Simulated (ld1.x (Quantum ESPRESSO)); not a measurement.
An odd input for ld1.x (Quantum ESPRESSO) 7.5 (Ac (Z = 89))

Command:

```bash
ld1.x < Ac.in > Ac.out
```

Input:

```
&input
   title='Ac', zed=89., rel=1, dft='PZ', iswitch=3,
   config='[Rn] 5f-2 6d1 7s2 7p0',
   nld=4, rlderiv=4.20, eminld=-5.0, emaxld=5.0, deld=0.02
 /
 &inputp
   pseudotype=2, tm=.false., rho0=0.02, lloc=3,
   nlcc=.true., rcore=0.85,
   file_pseudopw='Ac.UPF', file_wfcaegen='ae.wfc', file_wfcncgen='nc.wfc', file_beta='beta', file_chi='chi'
 /
4
6S  1  0   2.00   0.00  1.80  1.80  0.0
6P  2  1   6.00   0.00  3.10  3.10  0.0
6D  3  2   1.00   0.00  3.85  3.85  0.0
5F  4  3  -2.00   0.45  3.05  3.05  0.0
 &test
   configts(1)='6p6 6d1 7s2 7p0'
 /
```

Output (end):

```
     s(6D/6D) =  1.000000  <r> =   3.5370  <r2> =   14.9041  r(max) =   2.6482
     s(7S/7S) =  1.000000  <r> =   4.3023  <r2> =   20.8772  r(max) =   3.7112
     s(7P/7P) =  1.000000  <r> =   6.2057  <r2> =   43.8852  r(max) =   5.2011

     ------------------------ End of All-electron run ------------------------

     --------------------- Generating NC pseudopotential ---------------------

      Generating local pot.: lloc=3, matching radius rcloc =   3.0500

      Computing core charge for nlcc:

       r > 0.86 : true rho core
       r < 0.86 : rho core = a sin(br)/r    a=  47.10  b=   2.77

      Integrated core pseudo-charge :  25.91

      Wfc   6S  rcut= 1.797  Estimated cut-off energy=       15.33 Ry
      Using 4 Bessel functions for this wfc, rho(0) = 0.020
      This function has    0 nodes for 0 < r <    1.797

      Wfc   6P  rcut= 3.115  Estimated cut-off energy=       19.07 Ry
      This function has    0 nodes for 0 < r <    3.115

      Wfc   6D  rcut= 3.805  Estimated cut-off energy=       16.13 Ry
      This function has    0 nodes for 0 < r <    3.805

       Warning: n=1, l=0 expected 0 nodes, found 1
       Setting wfc to zero for this iteration
       (This warning will only be printed once per wavefunction)

     ------------------- End of pseudopotential generation -------------------

     Computing logarithmic derivative in   4.17926
     Message from routine compute phi:
     negative determinant

      ld=  -0.115354 f2ae -0.128337 faenor  0.489769

 %%%%%%%%%%%%%%%%%%%%%%%%%%%%%%%%%%%%%%%%%%%%%%%%%%%%%%%%%%%%%%%%%%%%%%%%%%%%%%
     Error in routine run_pseudo (1):
     Errors in PS-KS equation
 %%%%%%%%%%%%%%%%%%%%%%%%%%%%%%%%%%%%%%%%%%%%%%%%%%%%%%%%%%%%%%%%%%%%%%%%%%%%%%

     stopping ...
```

This input was made by a single change from one that runs to its end. What was changed?

The change: 6s left out of the test configuration. The program stops in the test that follows the generation: "run_pseudo: Errors in PS-KS equation".

Run times: of two timed runs behind this (1 unconverged or failed), the shorter lasted 0.69 s of wall time and the longer 5.2 s, on one thread (processor not recorded).
